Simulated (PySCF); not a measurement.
Predicted microwave data (PBE0/pcSseg-1 in PySCF (dipole) on a GFN2-xTB geometry, gas phase) for one isomer of C4H15PSi3:

* Rotational constants: A = 1258, B = 537.0, C = 397.3 MHz
* Dipole components: |μa| = 1.02 D, |μb| = 0.38 D, |μc| = 0.39 D
* Inertial defect: -70.85 u·Å²
* κ: -0.68

Question: Which candidate fits, each taken in the one conformer that was computed?
A. `[PH2:1][SiH2:2][SiH2:3][SiH2:4][CH:5]1[CH2:6][CH2:7][CH2:8]1` with H–P1–Si2–Si3 -42° and 51°, P1–Si2–Si3–Si4 71°, Si2–Si3–Si4–C5 148°, Si3–Si4–C5–C6 70°, Si4–C5–C6–C7 132°, C5–C6–C7–C8 -11°, C6–C7–C8–C5 11°, Si4–C5–C8–C7 -131°
B. `[CH3:1][C@@H:2]1[SiH2:3][CH2:4][SiH2:5][CH2:6][Si@@H:7]1[PH2:8]` with C6–Si7–P8–H 80° and 173°, C1–C2–Si3–C4 -70°, C2–Si3–C4–Si5 -57°, Si3–C4–Si5–C6 55°, C4–Si5–C6–Si7 -52°
C. `[CH3:1][C@@H:2]1[SiH2:3][CH2:4][SiH2:5][CH2:6][Si@H:7]1[PH2:8]` with C6–Si7–P8–H -155° and -62°, C1–C2–Si3–C4 179°, C2–Si3–C4–Si5 56°, Si3–C4–Si5–C6 -53°, C4–Si5–C6–Si7 52°
D. `[CH2:1]=[CH:2][CH2:3][SiH2:4][Si@@H:5]([PH2:6])[CH2:7][SiH3:8]` with C1–C2–C3–Si4 104°, C2–C3–Si4–Si5 -58°, C3–Si4–Si5–P6 46°, Si4–Si5–P6–H 144° and 52°, Si4–Si5–C7–Si8 68°
E. `[CH2:1]=[CH:2][CH2:3][Si@@H:4]([PH2:5])[CH:6]([SiH3:7])[SiH3:8]` with C1–C2–C3–Si4 -110°, C2–C3–Si4–P5 -51°, C3–Si4–P5–H -55° and -148°, C3–Si4–C6–Si7 56°
F. `[SiH3:1][CH2:2][Si@H:3]([PH2:4])[SiH2:5][CH:6]1[CH2:7][CH2:8]1` with Si1–C2–Si3–P4 -173°, C2–Si3–P4–H -170° and -77°, C2–Si3–Si5–C6 159°, Si3–Si5–C6–C7 -150°

Answer: F. It is [SiH3]C[Si@H](P)[SiH2]C1CC1, an asymmetric top, point group C1. The candidates at the same level (rigid rotor, commonest isotopes):

```
                         SMILES  A (MHz)  B (MHz)  C (MHz)  μa (D)  μb (D)  μc (D)  Δ (u·Å²)  point group                        rotor
    [SiH3]C[Si@H](P)[SiH2]C1CC1     1258    537.0    397.3    1.02    0.38    0.39    -70.85           C1               asymmetric top
 C[C@@H]1[SiH2]C[SiH2]C[Si@H]1P     1326    737.2    503.6    0.47    0.04    0.02    -63.31           C1               asymmetric top
  C=CC[Si@@H](P)C([SiH3])[SiH3]    992.9    781.0    510.4    0.18    0.31    0.66   -166.03           C1               asymmetric top
      P[SiH2][SiH2][SiH2]C1CCC1     2700    320.9    308.5    2.17    0.55    0.24   -123.99           C1  near-prolate asymmetric top
    C=CC[SiH2][Si@@H](P)C[SiH3]     1419    553.6    419.7    0.41    0.31    0.79    -64.75           C1               asymmetric top
C[C@@H]1[SiH2]C[SiH2]C[Si@@H]1P     1415    717.6    543.2    0.42    0.18    0.03   -131.18           C1               asymmetric top
```

`C=CC[Si@@H](P)C([SiH3])[SiH3]` has B 45 % too high; `C[C@@H]1[SiH2]C[SiH2]C[Si@@H]1P` has C 37 % too high; `C=CC[SiH2][Si@@H](P)C[SiH3]` has A 13 % too high; `C[C@@H]1[SiH2]C[SiH2]C[Si@H]1P` has B 37 % too high; `P[SiH2][SiH2][SiH2]C1CCC1` has A 115 % too high. No structure here is proved a minimum.

Time and hardware: 6 timed runs behind this (PBE0/pcSseg-1 NMR shielding; inputs of 23 atoms) took 2.5 to 3.2 min of wall time each (median 2.9 min), on one thread of Intel Xeon at 2.5 GHz. The hosts were shared, so the times are rough.
